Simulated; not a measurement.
The first iterations of a band of C2H6AlNO (11 atoms, charge 0, multiplicity 1).

The calculation used RKS LDA/6-31G* in the program.

```json
{"movable images": "5", "climbing image": "yes", "spring": "5.0 eV/Å²", "optimiser": "quadratic models (default)", "start path": "IDPP", "force threshold": "0.05 eV/Å", "iteration limit": "10", "end points": "relaxed"}
```

Initial state:

```xyz
11
Properties=species:S:1:pos:R:3
C -0.926 -0.755 0.666
N 0.024 0.023 -0.108
Al 1.449 0.899 0.598
C -0.239 0.054 -1.456
O -1.181 -0.514 -1.981
H -0.652 -0.724 1.735
H -0.942 -1.805 0.319
H -1.950 -0.359 0.535
H 1.607 0.766 2.180
H 2.368 1.694 -0.434
H 0.507 0.663 -2.033
```

Final state:

```xyz
11
Properties=species:S:1:pos:R:3
C -0.857 -0.826 0.674
N 0.049 -0.002 -0.106
Al 0.907 1.464 0.535
C 0.215 -0.421 -1.403
O -0.337 -1.397 -1.881
H -0.498 -1.871 0.708
H -1.860 -0.846 0.210
H -0.934 -0.428 1.701
H 0.603 1.812 2.061
H 1.858 2.227 -0.493
H 0.920 0.230 -1.986
```

| iteration | highest image above the first end (eV) | largest band force component (eV/Å) |
| --- | --- | --- |
| 1 | 0.177 | 0.750 |
| 2 | 0.053 | 0.449 |

Question: Does the band converge within its limit, and where does its top end?

Answer: The forces met the threshold. It ended after 7 iterations with the highest image 0.038 eV above the first end. Another band between the same ends (5 images) ends at a top of the same energy, where a vibrational analysis finds 1 clearly imaginary mode.

Time of the run: 93 s on 1 thread of Arm Neoverse V1 (shared host), peak memory 0.13 GiB.
